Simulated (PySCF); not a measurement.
At(69+): ionisation energy

At(69+) [Ne] 3s2 3p4 (3P) → At(70+) [Ne] 3s2 3p3 (4S), as a difference of total energies. Calculation: PySCF 2.14, in an even-tempered Gaussian basis (17 s from 21 bohr⁻², ratio 2.5; 13 p from 27 bohr⁻², ratio 2.5; 4 d from 110 bohr⁻², ratio 2.7; 4 f from 160 bohr⁻², ratio 2.7); scalar relativity by spin-free X2C-1e. Correlated levels: outer shells: 1s2 frozen; virtual orbitals above 40 to 60 times the deepest correlated orbital energy dropped. The calculations carry no spin-orbit coupling.

```json
{"method": "UHF", "ionisation energy (eV)": "8525.8"}
{"method": "MP2 (outer shells)", "ionisation energy (eV)": "8527.1"}
{"method": "SCS-MP2 (outer shells)", "ionisation energy (eV)": "8527.1"}
{"method": "CCSD (outer shells)", "ionisation energy (eV)": "8527.1"}
{"method": "CCSD(T) (outer shells)", "ionisation energy (eV)": "8527.1"}
```

Spin-orbit coupling is strong in these open shells (close to jj coupling). The scalar numbers leave it out and a first-order estimate fails, so it can dominate the gap to the real levels.

The ground level that NIST lists for one species does not belong to the high-spin term computed here, so part of any gap is the choice of state.

Breit and QED terms and the two-electron picture change are absent.

For comparison: 8330 ± 50 eV (theoretical estimate listed by NIST; NIST Atomic Spectra Database, ionization energies).
